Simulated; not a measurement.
Values are calculated unless marked as measured or tabulated.
The protactinium ion Pa+, 90 electrons, occupied as [Hg] 5f2 6p5.75 7s2 6f0.25 (fractional occupations, a model configuration).

Level of theory: scalar-relativistic Kohn-Sham, r2SCAN, spin-polarised, spherical densities, finite nucleus; open shells are filled with parallel spins first (spin-orbit coupling, left out, can overturn this in heavy ions); meta-GGA in the generalised Kohn-Sham scheme; Fermi nuclear charge, rms radius 5.6995 fm (a radial shooting solver on a logarithmic mesh with Libxc functionals).

Energy parts (hartree):
part                       energy
total                 -27193.3581
kinetic                31801.6789
electron-nucleus      -68645.9790
Hartree                10113.5995
exchange-correlation    -462.6574

Orbitals (lengths in bohr, moments of r in powers of bohr; <r^-3> diverges for s and p1/2; r(90%) holds 90 % of the orbital's charge):
[
 {"orbital": "1s up", "occ.": "1", "eigenvalue (hartree)": "-4153.659", "<1/r>": "120.2", "r(90%)": "0.0257", "<r^-3>": "-"},
 {"orbital": "1s down", "occ.": "1", "eigenvalue (hartree)": "-4153.659", "<1/r>": "120.2", "r(90%)": "0.0257", "<r^-3>": "-"},
 {"orbital": "2s down", "occ.": "1", "eigenvalue (hartree)": "-775.0189", "<1/r>": "28.35", "r(90%)": "0.0910", "<r^-3>": "-"},
 {"orbital": "2s up", "occ.": "1", "eigenvalue (hartree)": "-775.0188", "<1/r>": "28.35", "r(90%)": "0.0910", "<r^-3>": "-"},
 {"orbital": "2p up", "occ.": "3", "eigenvalue (hartree)": "-646.5962", "<1/r>": "23.82", "r(90%)": "0.0885", "<r^-3>": "45370"},
 {"orbital": "2p down", "occ.": "3", "eigenvalue (hartree)": "-646.5960", "<1/r>": "23.82", "r(90%)": "0.0885", "<r^-3>": "45370"},
 {"orbital": "3s up", "occ.": "1", "eigenvalue (hartree)": "-195.7229", "<1/r>": "10.47", "r(90%)": "0.221", "<r^-3>": "-"},
 {"orbital": "3s down", "occ.": "1", "eigenvalue (hartree)": "-195.7145", "<1/r>": "10.47", "r(90%)": "0.221", "<r^-3>": "-"},
 {"orbital": "3p up", "occ.": "3", "eigenvalue (hartree)": "-159.8353", "<1/r>": "9.190", "r(90%)": "0.231", "<r^-3>": "10980"},
 {"orbital": "3p down", "occ.": "3", "eigenvalue (hartree)": "-159.8265", "<1/r>": "9.191", "r(90%)": "0.231", "<r^-3>": "10980"},
 {"orbital": "3d up", "occ.": "5", "eigenvalue (hartree)": "-128.0109", "<1/r>": "8.528", "r(90%)": "0.217", "<r^-3>": "1229"},
 {"orbital": "3d down", "occ.": "5", "eigenvalue (hartree)": "-128.0042", "<1/r>": "8.528", "r(90%)": "0.217", "<r^-3>": "1229"},
 {"orbital": "4s up", "occ.": "1", "eigenvalue (hartree)": "-50.06985", "<1/r>": "4.558", "r(90%)": "0.466", "<r^-3>": "-"},
 {"orbital": "4s down", "occ.": "1", "eigenvalue (hartree)": "-50.06513", "<1/r>": "4.558", "r(90%)": "0.466", "<r^-3>": "-"},
 {"orbital": "4p up", "occ.": "3", "eigenvalue (hartree)": "-38.29653", "<1/r>": "4.027", "r(90%)": "0.506", "<r^-3>": "2867"},
 {"orbital": "4p down", "occ.": "3", "eigenvalue (hartree)": "-38.29310", "<1/r>": "4.027", "r(90%)": "0.506", "<r^-3>": "2866"},
 {"orbital": "4d up", "occ.": "5", "eigenvalue (hartree)": "-26.17724", "<1/r>": "3.635", "r(90%)": "0.538", "<r^-3>": "292.0"},
 {"orbital": "4d down", "occ.": "5", "eigenvalue (hartree)": "-26.17321", "<1/r>": "3.635", "r(90%)": "0.538", "<r^-3>": "291.9"},
 {"orbital": "4f up", "occ.": "7", "eigenvalue (hartree)": "-13.28786", "<1/r>": "3.285", "r(90%)": "0.562", "<r^-3>": "64.63"},
 {"orbital": "4f down", "occ.": "7", "eigenvalue (hartree)": "-13.28017", "<1/r>": "3.285", "r(90%)": "0.562", "<r^-3>": "64.62"},
 {"orbital": "5s up", "occ.": "1", "eigenvalue (hartree)": "-11.33765", "<1/r>": "2.033", "r(90%)": "0.966", "<r^-3>": "-"},
 {"orbital": "5s down", "occ.": "1", "eigenvalue (hartree)": "-11.31160", "<1/r>": "2.036", "r(90%)": "0.965", "<r^-3>": "-"},
 {"orbital": "5p up", "occ.": "3", "eigenvalue (hartree)": "-7.73961", "<1/r>": "1.759", "r(90%)": "1.10", "<r^-3>": "656.8"},
 {"orbital": "5p down", "occ.": "3", "eigenvalue (hartree)": "-7.70261", "<1/r>": "1.763", "r(90%)": "1.09", "<r^-3>": "660.4"},
 {"orbital": "5d up", "occ.": "5", "eigenvalue (hartree)": "-3.85656", "<1/r>": "1.454", "r(90%)": "1.32", "<r^-3>": "54.27"},
 {"orbital": "5d down", "occ.": "5", "eigenvalue (hartree)": "-3.80619", "<1/r>": "1.459", "r(90%)": "1.32", "<r^-3>": "54.72"},
 {"orbital": "6s up", "occ.": "1", "eigenvalue (hartree)": "-2.08407", "<1/r>": "0.8723", "r(90%)": "2.14", "<r^-3>": "-"},
 {"orbital": "6s down", "occ.": "1", "eigenvalue (hartree)": "-2.02588", "<1/r>": "0.8675", "r(90%)": "2.15", "<r^-3>": "-"},
 {"orbital": "6p up", "occ.": "3", "eigenvalue (hartree)": "-1.20050", "<1/r>": "0.7045", "r(90%)": "2.63", "<r^-3>": "110.3"},
 {"orbital": "6p down", "occ.": "2.75", "eigenvalue (hartree)": "-1.15303", "<1/r>": "0.6973", "r(90%)": "2.66", "<r^-3>": "107.4"},
 {"orbital": "5f up", "occ.": "2", "eigenvalue (hartree)": "-0.43382", "<1/r>": "0.8843", "r(90%)": "2.45", "<r^-3>": "4.956"},
 {"orbital": "7s up", "occ.": "1", "eigenvalue (hartree)": "-0.39914", "<1/r>": "0.3422", "r(90%)": "5.23", "<r^-3>": "-"},
 {"orbital": "7s down", "occ.": "1", "eigenvalue (hartree)": "-0.38990", "<1/r>": "0.3340", "r(90%)": "5.34", "<r^-3>": "-"},
 {"orbital": "5f down", "occ.": "0", "eigenvalue (hartree)": "-0.37418", "<1/r>": "0.8759", "r(90%)": "2.52", "<r^-3>": "4.898"},
 {"orbital": "6d up", "occ.": "0", "eigenvalue (hartree)": "-0.37295", "<1/r>": "0.4541", "r(90%)": "4.25", "<r^-3>": "5.003"},
 {"orbital": "6d down", "occ.": "0", "eigenvalue (hartree)": "-0.34483", "<1/r>": "0.4405", "r(90%)": "4.40", "<r^-3>": "4.618"},
 {"orbital": "7p up", "occ.": "0", "eigenvalue (hartree)": "-0.23408", "<1/r>": "0.2630", "r(90%)": "6.86", "<r^-3>": "14.47"},
 {"orbital": "7p down", "occ.": "0", "eigenvalue (hartree)": "-0.22279", "<1/r>": "0.2718", "r(90%)": "6.46", "<r^-3>": "15.71"},
 {"orbital": "6f up", "occ.": "0.25", "eigenvalue (hartree)": "-0.06468", "<1/r>": "0.1086", "r(90%)": "15.8", "<r^-3>": "0.03417"}
]

The highest occupied level is 6f up at -1.760 eV. The configuration is held as typed, so some empty levels lie below it. The spin density at the nucleus is 5.74 e/bohr^3 (1s -0.40, 2s 0.09, 3s -4.88, 4s 6.87, 5s -23.59, 6s 16.47, 7s 11.17). Summed over all electrons, <r^2> = 115.9 bohr^2, which gives a Langevin (diamagnetic) susceptibility term of -91.8 x 10^-6 cm^3/mol. Spin moment in Bohr magnetons: 2.5.

Time and hardware: the calculation behind this took 0.36 s (wall time) on one thread (processor not recorded).
